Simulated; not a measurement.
Q: The radium ion Ra3+, 85 electrons, occupied as [Xe] 4f14 5d9.5 6s2 6p5 5f0.5 (fractional occupations, a model configuration). All-electron calculation, Dirac Kohn-Sham, XLYP, spin-unpolarised, spherical densities, point nucleus; open shells fill j = l - 1/2 first. Program: a radial shooting solver on a logarithmic mesh with Libxc functionals. Some entries of the table are withheld. Estimate them.

orbital  occ.  eigenvalue (hartree)  <1/r> (bohr^-1)  r(max) (bohr)
1s1/2       2             -3824.360            113.8       0.008768
2s1/2       2             -702.9133            28.50        0.05185
2p1/2       2             -676.7033            28.40        0.03742
2p3/2       4             -563.5965            21.65        0.04585
3s1/2       2             -175.0685              (1)         0.1461
3p1/2       2             -163.2067            10.30         0.1356
3p3/2       4             -137.4584            8.524         0.1525
3d3/2       4             -118.4281            8.426         0.1177
3d5/2       6             -113.0915            8.052         0.1222
4s1/2       2             -43.68928            4.445            (2)
4p1/2       2             -38.42770            4.332         0.3228
4p3/2       4             -31.87141            3.719         0.3561
4d3/2       4             -23.41970            3.534         0.3449
4d5/2       6             -22.20255            3.402         0.3547
4f5/2       6             -11.13817            3.113         0.3058
4f7/2       8             -10.83547            3.063         0.3102
5s1/2       2                   (3)            1.932         0.6890
5p1/2       2              -7.89546            1.818         0.7133
5p3/2       4              -6.44780            1.594         0.7857
5d3/2       4              -3.60688            1.361         0.8655
5d5/2     5.5              -3.39956            1.313         0.8904
6s1/2       2              -2.16049           0.8054          1.502
6p1/2       2                   (4)           0.7102            (5)
6p3/2       3                   (6)           0.6263            (7)
6d3/2       0              -0.76192           0.4477          2.451
7s1/2       0              -0.74431           0.3556          3.399
6d5/2       0              -0.74043           0.4345          2.529
5f5/2     0.5              -0.70909           0.7238          1.317
5f7/2       0              -0.69394           0.7066          1.346
7p1/2       0              -0.59880           0.3151          3.872
7p3/2       0              -0.54608           0.2930          4.188

A: 
(1) 3s1/2 <1/r> (bohr^-1): 10.40
(2) 4s1/2 r(max) (bohr): 0.3263
(3) 5s1/2 eigenvalue (hartree): -9.85364
(4) 6p1/2 eigenvalue (hartree): -1.61906
(5) 6p1/2 r(max) (bohr): 1.654
(6) 6p3/2 eigenvalue (hartree): -1.38442
(7) 6p3/2 r(max) (bohr): 1.842

Cost: the run behind this took 0.31 s of wall time on one thread (processor not recorded).
